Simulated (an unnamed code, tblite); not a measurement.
Removing an electron: HfCp2MeH (C₁₁H₁₄Hf). Charge 0, multiplicity 1. Geometry: PBE-D4/def2-SVP. The unnamed code, gas phase; energy differences of separate SCF runs; the oxidised species was run as a doublet alone.

```xyz
26

Hf   -0.0132    0.0183    0.3866
C     1.3294   -2.1247    0.2603
C     2.1763   -1.1740    0.8989
C     2.4905   -0.1555   -0.0525
C     1.8439   -0.4803   -1.2772
C     1.1088   -1.6879   -1.0823
H     0.9170   -3.0316    0.7162
H     2.5259   -1.2110    1.9369
H     3.1116    0.7288    0.1376
H     1.8957    0.0990   -2.2071
H     0.5041   -2.2068   -1.8372
C    -1.8878    1.7647    0.4735
C    -2.0946    0.9916   -0.7028
C    -0.9886    1.2151   -1.5765
C    -0.1077    2.1465   -0.9386
C    -0.6657    2.4857    0.3280
H    -2.5403    1.7827    1.3552
H    -2.9445    0.3256   -0.8942
H    -0.8604    0.7812   -2.5762
H     0.8267    2.5426   -1.3549
H    -0.2338    3.1741    1.0627
C    -1.5398   -1.4747    1.1231
H    -2.4438   -0.9842    1.5445
H    -1.0840   -2.0883    1.9338
H    -1.8911   -2.1917    0.3459
H     0.5653    0.7547    1.9963
```

In the def2 sets Hf takes a core potential; there is no spin–orbit coupling. The xTB rows come from tblite. Single mean-field runs in def2-TZVP are fitted with def2-universal-jkfit. HOMO above LUMO, or a gap near zero within one spin, warns that the state may not be the lowest or that an electron is smeared out.

(1) Estimate orbital energies and vertical ionisation energies at: GFN1-xTB; GFN2-xTB; PBE-D4/def2-TZVP; B97M-V/def2-TZVP; PBE0-D4/def2-TZVP.

## Answers

(1) 
```csv
level,−HOMO (eV),vertical IE (eV),−LUMO (eV),HOMO–LUMO gap (eV),remarks
GFN1-xTB,10.47,12.87,8.30,2.16,–
GFN2-xTB,9.37,11.74,7.02,2.35,–
PBE-D4/def2-TZVP,5.70,8.16,2.04,3.66,gap within one spin near zero (+1 doublet)
B97M-V/def2-TZVP,6.01,8.28,1.85,4.16,gap within one spin near zero (+1 doublet)
PBE0-D4/def2-TZVP,6.90,8.46,1.12,5.78,–
```

Relaxing the oxidised species (PBE-D4/def2-SVP) changes its energy by -0.45 eV at PBE-D4/def2-TZVP, so the adiabatic ionisation energy to this nearest minimum is 7.71 eV. At PBE0-D4/def2-TZVP it is 7.85 eV.    Raw xTB energy differences between charge states are shifted by several eV; the methods need an empirical correction for them.

Wall-clock times with 26 atoms in the input: PBE-D4/def2-TZVP single point in the unnamed code (3 runs), 2.8 to 7.5 s each on one NVIDIA H100 GPU, with 2 threads; PBE0-D4/def2-TZVP single point in the unnamed code (2 runs), 3.9 to 6 s each on one NVIDIA H100 GPU, with 2 threads; B97M-V/def2-TZVP single point in the unnamed code (2 runs), 4.7 to 13 s each on one NVIDIA H100 GPU, with 2 threads. They ran on 2 threads of AMD EPYC 7R13, plus one NVIDIA H100 GPU. Each time covers all that its run computed. The hosts and some GPUs were shared, and the unnamed code was a development build.
